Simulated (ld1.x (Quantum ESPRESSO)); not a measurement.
# Building the PAW potential for Ba (PBE, scalar-relativistic).

```json
{"Element": "barium (Ba)", "Generator": "ld1.x (Quantum ESPRESSO) 7.5", "Type": "PAW", "Functional": "PBE", "Relativity": "scalar-relativistic", "Frozen core": "[Xe]", "Valence charge": "2", "Reference configuration": "5d0 6s1 6p0 (charge +1)", "Partial waves": "6s (bound): rcut 2.60, rcutus 3.00 bohr; 6s channel at 0.05 Ry: rcut 2.60, rcutus 3.00 bohr; 6p (bound, empty): rcut 4.15, rcutus 4.60 bohr; 6p channel at 1.55 Ry: rcut 4.15, rcutus 4.60 bohr; 5d (bound, empty): rcut 2.20, rcutus 2.90 bohr; 5d channel at 1.15 Ry: rcut 2.20, rcutus 2.90 bohr", "Local potential": "all-electron potential smoothed inside 3.10 bohr (lloc = -1)", "Core correction": "Bessel-smoothed model core inside 1.50 bohr", "Augmentation charge": "PSQ, inside the norm-conserving radii"}
```

All-electron outer shells of the reference configuration (PBE, scalar-relativistic, ld1.x):

```tsv
shell	level (eV)	outermost node (bohr)	outermost maximum (bohr)
5p	-24.36	0.86	1.67
6s	-7.58	1.95	3.86
5d	-7.07	1.00	2.40
6p	-4.99	2.32	4.83
```

Task: Does the generator finish with these settings?

Result: No. ld1.x (Quantum ESPRESSO) 7.5 stopped with "new_paw_hamiltonian: negative rho": the spherical valence density built from the smooth waves and the augmentation charge turned negative at some radius.

The calculation behind this lasted 0.14 s of wall time on one thread (processor not recorded).
